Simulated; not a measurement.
Reactions of BFH$_{5}$NOSi, SMILES `NBO[SiH2]F`.

Gas-phase electronic energies from the program, PBE0-D4/def2-TZVP geometries. CBS: MP2 limit from def2 TZ/QZ plus the TZ coupled-cluster correction, frozen cores. This one scheme is used for every species. Functionals use def2-TZVPP. def2 core potentials past Kr. For Ge, Sb, Se, Te outer-core shells are correlated without core-valence functions, which leaves a few kJ/mol of doubt a bond. Scalar relativity is left out up to krypton. One conformer a species, not always the lowest.

```
                                                          reaction  B2PLYP (kcal/mol)  PBE-D4 (kcal/mol)  CCSD(T)/CBS(def2) (kcal/mol)
         `NBO[SiH2]F` + `B[S][GeH3]` → `BO[SiH2]F` + `NB[S][GeH3]`                3.6                3.9                           3.3
                     `NBO[SiH2]F` + `O=CO` → `O=CO[SiH2]F` + `NBO`                5.4                5.3                           4.9
          `NBO[SiH2]F` + `[OH][GeH3]` → `F[SiH2][O][GeH3]` + `NBO`               -3.8               -3.6                          -3.9
        `NBO[SiH2]F` + `C[NH][GeH3]` → `CNBN` + `F[SiH2][O][GeH3]`               -4.5               -4.4                          -3.7
         `NBO[SiH2]F` + `CC(F)(F)CF` → `CC(F)(F)[SiH2]F` + `NBOCF`               42.2               36.9                          43.2
       `NBO[SiH2]F` + `[SiH3][SeH]` → `NB[SiH2][SeH]` + `O[SiH2]F`               32.3               27.2                          30.7
                   `NBO[SiH2]F` + `BCSCF` → `BCS[SiH2]F` + `NBOCF`               16.3               13.0                          16.5
`NBO[SiH2]F` + `[GeH3][SbH2]` → `N[BH][SbH2]` + `F[SiH2][O][GeH3]`               30.4               31.0                          29.4
                      `NBO[SiH2]F` + H₂Te → `F[SiH2][TeH]` + `NBO`               14.1                8.8                          12.9
  `NBO[SiH2]F` + `[CH3][AlH][OH]` → `[CH3][AlH][O]BN` + `O[SiH2]F`                0.1                0.2                           0.4
```

Largest T1 diagnostic: 0.016, for `O=CO`.

Wall-clock times of runs on species here (3 to 12 atoms): PBE-D4/def2-TZVPP single point (25 runs), 0.3 to 3.6 s each; PBE0-D4/def2-TZVPP single point (25 runs), 0.25 to 4 s each; PBE0-D4/def2-TZVP relaxation (25 runs), 1.4 s to 3.1 min each; CCSD(T)/def2-TZVPP single point (25 runs), 0.75 s to 5.6 min each; PBE0-D4/def2-TZVP vibrational analysis (19 runs), 1.5 s to 2.8 min each. They ran on 2 to 4 threads of various AMD EPYC, Arm Neoverse and Intel Xeon processors (where recorded). Some hosts were shared with other jobs. The program was a development build.
